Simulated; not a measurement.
Values are calculated unless marked as measured or tabulated.
Numerical settings for neutral polonium, [Hg] 6p4. Code: a radial shooting solver on a logarithmic mesh with Libxc functionals. Model: scalar-relativistic Kohn-Sham, LDA (Slater exchange, Perdew-Wang correlation), spin-polarised, spherical densities, point nucleus; open shells are filled with parallel spins first (spin-orbit coupling, left out, can overturn this in heavy ions). The defaults (mesh step 0.008 in ln r, mesh end at 40 bohr or more with all orbitals vanishing there, Anderson mixing 0.5 over 9 steps, residual threshold near 1e-9 with the energy settled to 1e-9 hartree or 1e-11 of itself, here a cap of 100 iterations) give E = -22181.021 hartree and 6p at -5.250 eV in 14 iterations. Run on one thread of a shared host, so times are rough (Intel(R) Xeon(R) Platinum 8559C): 0.33 s of CPU time, 0.33 s wall, 14 iterations on 2728 mesh points. Changes against that run (0 stands for a change within the tolerance of the run):

setting                    iterations  converged  E (mhartree)  e(6p) (meV)  CPU (s)
mesh step in ln r 0.005            14        yes             0            0     0.49
mesh step in ln r 0.08              3         no      diverged            -     0.09
mesh step in ln r 0.012            14        yes             0            0     0.21
residual threshold 0.001            9        yes     -0.000961       -0.745     0.23
residual threshold 1e-05           11        yes             0      +0.0934     0.27
mixing 0.01                        22        yes             0            0     0.47
linear mixing, mixing 0.2          87        yes             0            0      1.4
linear mixing, mixing 0.5          30        yes             0            0     0.52
mixing history 2                   17        yes             0            0     0.34
iteration cap 2                     2         no          +163     -5.3e+03     0.07

No run marked as converged misses the energy by more than 1 mhartree. A mesh that ends early acts as a hard wall.
